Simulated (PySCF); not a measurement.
PySCF was given this input:
```python
from pyscf import gto, scf, dft

mol = gto.Mole()
mol.atom = '''
    C    -2.08200778   -0.48866782    0.01871865
    Si   -0.25403364   -0.06381636    0.00098180
    Cl    1.08435686   -1.48028020   -0.01201696
    Cl    0.29715166    1.80615433   -0.00016767
    H    -2.54526617   -0.21905203    0.97103995
    H    -2.36855343   -2.19327126   -0.23293450
    H    -2.63076215    0.05867264   -0.75139352
'''
mol.basis = 'sto-3g'
mol.charge = 1
mol.verbose = 4
mol.build()

mf = dft.RKS(mol)
mf.xc = 'm062x'
mf.kernel()
```

**Question.** What does this run give for the HOMO energy, HOMO-LUMO gap, total energy, number of basis functions, Mulliken (on the basis functions themselves) charges in atom order?

**Answer.** 
The HOMO energy comes out as -14.42 eV. The HOMO-LUMO gap is 7.95 eV, the total energy is -1235.6938 Eh and the number of basis functions comes out as 35. The Mulliken (on the basis functions themselves) charges in atom order is C1 -0.30, Si2 1.05, Cl3 -0.09, Cl4 -0.09, H5 0.14, H6 0.14, H7 0.14.
